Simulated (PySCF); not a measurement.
## Computed properties of B(H)(Cl)2(NH3) (BCl2H4N), SMILES ClBCl.N (of its parts, which are bonded in the computed structure), neutral, multiplicity 1

B(H)(Cl)2(NH3) (BCl2H4N), SMILES ClBCl.N (of its parts, which are bonded in the computed structure), neutral, multiplicity 1. Coordinates come from a B3LYP-D3(BJ)/def2-SVP optimisation. One conformer was computed; it need not be the lowest. All values are computed for the isolated molecule unless a solvent is named; none is compared with measurement here.

**Structure.** The optimised structure has Cs symmetry. All 18 harmonic modes at B3LYP-D3(BJ)/def2-SVP (PySCF) are real, so it is a minimum.

**Vibrations.** The strongest infrared lines (harmonic, unscaled, degenerate partners summed) lie at 1085 cm⁻¹ (210 km/mol, H 74 %, B 22 %), 1326 cm⁻¹ (169 km/mol, H 83 %, N 17 %), 2571 cm⁻¹ (167 km/mol, H 91 %, B 9 %). The softest mode is at 175 cm⁻¹ and the zero-point energy is 35.1 kcal/mol.

**Electronic structure.** HF/def2-TZVP (PySCF) places the frontier levels at -11.16 and 2.36 eV, a gap of 13.52 eV, and gives a dipole moment of 6.50 D and a mean polarisability of 46.3 bohr³.

**Excitations.** TDDFT-CAM-B3LYP/def2-SVPD (PySCF) has S1 at 6.78 eV (183 nm, f = 0.031, weak); the most intense of the 10 singlets computed lies at 8.37 eV (f = 0.13). T1 (TDA) is at 6.64 eV. No vertical singlet excitation falls in the visible range (under 3.1 eV).

**NMR.** GIAO shifts at KT2/pcSseg-1 (PySCF) (non-relativistic, atoms alike by connectivity averaged): ¹H from 3.1 to 4.5 ppm against TMS; ¹¹B at -11.3 ppm against BF3. Without spin–orbit terms, shifts of atoms bonded to Cl or Br come out too high.
